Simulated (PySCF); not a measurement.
The PySCF input:
```python
from pyscf import gto, scf, mp

mol = gto.M(
    atom='''
Si   -0.554000   -0.010100   -0.006400
Si    1.558900    0.868100   -0.099500
H    -0.939700   -0.994000   -1.032000
H    -1.486100    1.113200   -0.207300
H    -0.989500   -0.627000    1.257500
H     2.410400   -0.350100    0.087700
''',
    basis='6-31g*',
    charge=0,
    spin=0,
    verbose=3,
)

mf = scf.RHF(mol)
mf.kernel()

pt = mp.MP2(mf, frozen=10)
pt.kernel()
print('E(MP2) = %.10f' % pt.e_tot)
```

**Question.** What does this run give for the total energy, MP2 correlation energy, SCF-reference dipole moment, SCF-reference Mulliken (on the basis functions themselves) charges in atom order, number of basis functions, SCF-reference HOMO-LUMO gap?

**Answer.** 
- total energy: -580.2165 Eh
- MP2 correlation energy: -0.1450 Eh
- SCF-reference dipole moment: 0.87 D
- SCF-reference Mulliken (on the basis functions themselves) charges in atom order: Si1 0.30, Si2 0.22, H3 -0.12, H4 -0.13, H5 -0.12, H6 -0.15
- number of basis functions: 44
- SCF-reference HOMO-LUMO gap: 8.39 eV
